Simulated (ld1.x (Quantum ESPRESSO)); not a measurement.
# Pseudopotential generation for carbon: PAW, LDA (PZ), scalar-relativistic.

Input for ld1.x (Quantum ESPRESSO) 7.5:

```
&input
   title='C', zed=6., rel=1, dft='PZ', iswitch=3,
   config='[He] 2s2 2p2 3d-2',
   nld=3, rlderiv=2.60, eminld=-3.0, emaxld=5.0, deld=0.02
 /
 &inputp
   pseudotype=3, lpaw=.true., tm=.true., lloc=-2, rcloc=1.25,
   nlcc=.true., new_core_ps=.true., rcore=0.80,
   which_augfun='BESSEL', rmatch_augfun=0.85,
   file_pseudopw='C.UPF', file_wfcaegen='ae.wfc', file_wfcncgen='nc.wfc', file_beta='beta', file_chi='chi', file_wfcusgen='us.wfc'
 /
6
2S  1  0   2.00   0.00  1.10  1.20  0.0
2S  1  0   0.00   0.30  1.10  1.20  0.0
2P  2  1   2.00   0.00  1.75  2.40  0.0
2P  2  1   0.00   3.30  1.75  2.40  0.0
3D  3  2  -2.00  -0.10  1.90  2.20  0.0
3D  3  2  -2.00   0.70  1.90  2.20  0.0
 &test
   configts(1)='2s2 2p2'
 /
```

Command:

```bash
ld1.x < C.in > C.out
```

Resulting log (shortened: banner, matrices, multipoles, cross overlaps and the repeated all-electron block are left out):

```
Program LD1 v.7.5
     --------------------------- All-electron run ----------------------------

     C
     scalar relativistic calculation

     atomic number is  6.00
     dft =PZ   lsd =0 sic =0 latt =0  beta=0.20 tr2=1.0E-14
     Exchange-correlation= PZ
                           (   1   1   0   0   0   0   0)
     mesh =1073 r(mesh) = 100.30751 a.u. xmin = -7.00 dx = 0.01250
     1 Ry =  13.60569312 eV, c = 137.03599908

     n l     nl                  e(Ry)          e(Ha)          e(eV)
     1 0     1S 1( 2.00)       -19.9045        -9.9522      -270.8145
     2 0     2S 1( 2.00)        -1.0028        -0.5014       -13.6439
     2 1     2P 1( 2.00)        -0.3984        -0.1992        -5.4201

     final scf error:  4.8E-15 reached in  19 iterations

     Etot =     -74.880852 Ry,     -37.440426 Ha,   -1018.805888 eV

     Ekin =      74.467893 Ry,      37.233946 Ha,    1013.187298 eV
     Encl =    -175.155012 Ry,     -87.577506 Ha,   -2383.105341 eV
     Eh   =      35.264635 Ry,      17.632317 Ha,     479.799801 eV
     Exc  =      -9.458368 Ry,      -4.729184 Ha,    -128.687646 eV

     normalization and overlap integrals

     s(1S/1S) =  1.000000  <r> =   0.2727  <r2> =    0.1008  r(max) =   0.1752
     s(2S/2S) =  1.000000  <r> =   1.5829  <r2> =    3.0397  r(max) =   1.2162
     s(2P/2P) =  1.000000  <r> =   1.7944  <r2> =    4.2270  r(max) =   1.1862

     ------------------------ End of All-electron run ------------------------

     --------------------- Generating PAW atomic setup --------------------

      Generating local potential from pseudized AE potential:
      Matching radius rcloc =   1.2500
      Enforcing V''(0)=0 (lloc=-2)

      Local pseudo, rcloc= 1.263 Estimated cut-off energy=    18.87 Ry

      Computing core charge for nlcc:

       r > 0.81 : true rho core
      Core charge pseudized with two Bessel functions
      Integrated core pseudo-charge :   0.41
      Wfc-us  2S rcutus= 1.201  Estimated cut-off energy=    30.70 Ry
      Wfc-us  2S rcutus= 1.201  Estimated cut-off energy=    33.13 Ry
      Wfc-us  2P rcutus= 2.419  Estimated cut-off energy=    13.59 Ry
      Wfc-us  2P rcutus= 2.419  Estimated cut-off energy=    14.59 Ry
      Wfc-us  3D rcutus= 2.189  Estimated cut-off energy=    21.14 Ry
      Wfc-us  3D rcutus= 2.189  Estimated cut-off energy=    21.90 Ry

     Required augmentation: BESSEL   radius:    0.850000
     Suggested rho cutoff for augmentation: 135.17 Ry

     Estimated PAW energy =  -17.076248 Ryd

     ------------------- End of pseudopotential generation -------------------

     Computing logarithmic derivative in   2.59091
     Computing logarithmic derivative in   2.59091
     Computing the partial wave expansion
     R is outside the sphere for l=    0 j= 0.00
     R is outside the sphere for l=    0 j= 0.00
     R is outside the sphere for l=    1 j= 0.00
     R is outside the sphere for l=    1 j= 0.00
     R is outside the sphere for l=    2 j= 0.00
     R is outside the sphere for l=    2 j= 0.00

     ---------------------- Testing the pseudopotential ----------------------

     C
     scalar relativistic calculation

     atomic number is  6.00   valence charge is  4.00
     dft = SLA  PZ   NOGX NOGC   lsd =0 sic =0 latt =0  beta=0.20 tr2=1.0E-14
     mesh =1073 r(mesh) = 100.30751 xmin = -7.00 dx = 0.01250

     n l     nl             e AE (Ry)        e PS (Ry)    De AE-PS (Ry)
     1 0     2S   1( 2.00)       -1.00281       -1.00281        0.00001
     2 1     2P   1( 2.00)       -0.39837       -0.39837        0.00000

     eps = 5.0E-15  iter =  3

     Etot =     -74.880852 Ry,     -37.440426 Ha,   -1018.805888 eV
     Etotps =   -17.076266 Ry,      -8.538133 Ha,    -232.334435 eV

     Ekin =      11.528299 Ry,       5.764149 Ha,     156.850496 eV
     Encl =     -27.891071 Ry,     -13.945535 Ha,    -379.477348 eV
     Ehrt =       8.744873 Ry,       4.372436 Ha,     118.980054 eV
     Ecxc =      -9.458367 Ry,      -4.729183 Ha,    -128.687637 eV
     (Ecc =      -0.461463 Ry,      -0.230732 Ha,      -6.278528 eV)

     ---------------------- End of pseudopotential test ----------------------
```

Generation and configuration tests took about 0.61 s on one core of a shared server CPU.

Transferability test of the new file with ld1.x, input:

```
&input
   title='C', zed=6., rel=1, dft='PZ', iswitch=2,
   config='[He] 2s2 2p2 3d-2'
 /
 &test
   file_pseudo='C.UPF', nconf=10,
   configts(1)='2s2 2p2',
   configts(2)='2s2 2p1',
   configts(3)='2s2 2p0',
   configts(4)='2s1 2p0',
   configts(5)='2s1 2p3',
   configts(6)='2s2 2p1.5',
   configts(7)='2s1 2p2',
   configts(8)='2s2 2p2.3',
   configts(9)='2s2 2p2', lsdts(9)=1,
   configts(10)='2s2 2p1', lsdts(10)=1
 /
```

```bash
ld1.x < C.test.in > C.test.out
```

Pseudopotential blocks of its output, shortened (energy terms left out):

```
     ---------------------- Testing the pseudopotential ----------------------

     n l     nl             e AE (Ry)        e PS (Ry)    De AE-PS (Ry)
     1 0     2S   1( 2.00)       -1.00281       -1.00281        0.00001
     2 1     2P   1( 2.00)       -0.39837       -0.39837        0.00000

     eps = 5.0E-15  iter =  3

     Etot =     -74.880852 Ry,     -37.440426 Ha,   -1018.805888 eV
     Etotps =   -17.076266 Ry,      -8.538133 Ha,    -232.334435 eV

     ---------------------- End of pseudopotential test ----------------------

          ---------------------- Testing the pseudopotential ----------------------

     n l     nl             e AE (Ry)        e PS (Ry)    De AE-PS (Ry)
     1 0     2S   1( 2.00)       -1.88207       -1.88223        0.00016
     2 1     2P   1( 1.00)       -1.25846       -1.25707       -0.00139

     eps = 8.4E-15  iter =  7

     Etot =     -74.073263 Ry,     -37.036632 Ha,   -1007.818092 eV
     Etotps =   -16.269221 Ry,      -8.134611 Ha,    -221.354032 eV
     dEtot_ae =       0.807588 Ry
     dEtot_ps =       0.807045 Ry,   Delta E=       0.000543 Ry

     ---------------------- End of pseudopotential test ----------------------
```

The test run then stopped with an error in new_paw_hamiltonian: “negative rho”.
